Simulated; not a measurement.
Results of a calculation; reference values are marked as such.
Db7+, configuration [Rn] 5f12.

Code: a radial shooting solver on a logarithmic mesh with Libxc functionals. Model: non-relativistic Kohn-Sham, r2SCAN, spin-unpolarised, spherical densities, point nucleus; meta-GGA in the generalised Kohn-Sham scheme; relativity is left out, which matters for an element this heavy.

Energy parts (eV):
| part | energy |
|---|---|
| total | -955620.86 |
| kinetic | 955458.83 |
| electron-nucleus | -2257563.09 |
| Hartree | 361125.00 |
| exchange-correlation | -14641.59 |

Orbitals (lengths in bohr, moments of r in powers of bohr):
orbital  occ.  eigenvalue (eV)       <r^4>      <r>
1s          2        -132403.3   1.925e-07  0.01439
2s          2        -23707.26  0.00002947  0.05992
2p          6        -23034.14  0.00001814  0.05046
3s          2        -6325.921   0.0009089   0.1476
3p          6        -5987.721   0.0007783   0.1396
3d         10        -5356.302   0.0004835   0.1203
4s          2        -1789.562     0.01584   0.3073
4p          6        -1625.384     0.01586   0.3048
4d         10        -1317.842     0.01541   0.2971
4f         14        -887.5637     0.01318   0.2768
5s          2        -483.5856      0.2414   0.6120
5p          6        -413.9297      0.2773   0.6298
5d         10        -288.7405      0.3882   0.6743
5f         12        -133.8505      0.9632   0.8077
6s          2        -140.8714       4.606    1.285
6p          6        -118.1311       6.188    1.379

The highest occupied level is 6p at -118.13 eV. For comparison, the ionisation energy in NIST's Atomic Spectra Database is 126 eV (theoretical). In exact Kohn-Sham theory the highest level is minus the ionisation energy, but local and semilocal functionals leave it too shallow, through self-interaction and a potential that decays too fast; potentials with the right tail come closer. Summed over all electrons, <r^2> = 37.53 bohr^2, which gives a Langevin (diamagnetic) susceptibility term of -29.7 x 10^-6 cm^3/mol. The density falls to 0.001 e/bohr^3 at r = 2.82 bohr. Virial ratio -V/T = 2.00017.

Beside tabulated values, note that spin-unpolarised runs miss the spin-polarisation part of the exchange energy of open shells.

Cost: the calculation behind this took 0.12 s of wall time on one thread (processor not recorded).
